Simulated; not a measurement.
Cf85+, 13 electrons, occupied as [Ne] 3s2 3p1. All-electron calculation, Dirac Kohn-Sham, BLYP, spin-unpolarised, spherical densities, finite nucleus; open shells fill j = l - 1/2 first; Fermi nuclear charge, rms radius 5.84 fm (estimated from 0.836 A^(1/3) + 0.57 fm). Program: a radial shooting solver on a logarithmic mesh with Libxc functionals.

Normalised radial functions P(r) = r R(r) (large component), r in bohr:

```
   r/bohr * 2s1/2, o 3p1/2, + 3d3/2 (the largest magnitude, 4.45, reaches the edge; | marks zero, & curves that meet)
0.0008769                             +o      *
 0.001088                             +o       *
  0.00134                             +o        *
 0.001663                             +o         *
 0.002064                             + o         *
 0.002541                             + o          *
 0.003154                             +  o          *
 0.003914                             +  o           *
 0.004858                             +   o          *
 0.005981                             +    o         *
 0.007423                             +     o      *
 0.009213                             +      o   *
  0.01143                             |+     * o
  0.01408                             |+*       o
  0.01747                        *    | +        o
  0.02169                 *           |  +        o
  0.02691          *                  |   +      o
  0.03314     *                       |     +  o
  0.04113  *                          |    o   +
  0.05104   *                        o|           +
  0.06284       *              o      |              +
  0.07799             * o             |                 +
   0.0968          o         *        |                  +
   0.1201          o              *   |                +
   0.1479              o            * |             +
   0.1836                   o         *        +
   0.2278                        o    *   +
   0.2828                            o* +
   0.3482                             &
   0.4321                             &
```

2s1/2: eigenvalue -34215 eV, 1 radial node at r = 0.0149 bohr, <r> = 0.0506 bohr, 90 % of the charge inside 0.0804 bohr. 3p1/2: eigenvalue -13605.9 eV, 1 radial node at r = 0.0501 bohr, <r> = 0.116 bohr, 90 % of the charge inside 0.174 bohr. 3d3/2 (empty): eigenvalue -11814.3 eV, 0 radial nodes, <r> = 0.111 bohr, 90 % of the charge inside 0.170 bohr.

Run time: the run behind this took 0.05 s (wall time) on one thread (processor not recorded).
